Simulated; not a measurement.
Species: Fe13+. Configuration: [Ne] 3s2 3p1. Calculated with a radial shooting solver on a logarithmic mesh with Libxc functionals: scalar-relativistic Kohn-Sham, r2SCAN, spin-polarised, spherical densities, finite nucleus; open shells are filled with parallel spins first; meta-GGA in the generalised Kohn-Sham scheme; Fermi nuclear charge, rms radius 3.7377 fm.

Normalised radial functions P(r) = r R(r), r in bohr:

r,3p up,3p down
0.005934,0.0089,0.0089
0.007423,0.0135,0.0135
0.009287,0.0204,0.0204
0.01162,0.0308,0.0307
0.01454,0.0460,0.0459
0.01819,0.0682,0.0680
0.02275,0.0999,0.0997
0.02846,0.1444,0.1441
0.03561,0.2050,0.2045
0.04455,0.2845,0.2837
0.05574,0.3833,0.3823
0.07029,0.5021,0.5007
0.08794,0.6205,0.6187
0.11,0.7191,0.7169
0.1376,0.7620,0.7594
0.1722,0.7036,0.7009
0.2154,0.5014,0.4987
0.2695,0.1392,0.1366
0.3372,-0.3462,-0.3477
0.4218,-0.8563,-0.8537
0.5278,-1.2351,-1.2316
0.6603,-1.3376,-1.3345
0.826,-1.1288,-1.1291
1.033,-0.7297,-0.7346
1.293,-0.3468,-0.3522
1.617,-0.1144,-0.1171
2.024,-0.0243,-0.0251

3p up: eigenvalue -375.20 eV, 1 radial node at r = 0.289 bohr, <r> = 0.689 bohr, 90 % of the charge inside 1.02 bohr. 3p down (empty): eigenvalue -369.95 eV, 1 radial node at r = 0.288 bohr, <r> = 0.691 bohr, 90 % of the charge inside 1.02 bohr.

Timing: the run behind this needed 0.11 s of wall time on one thread (processor not recorded).
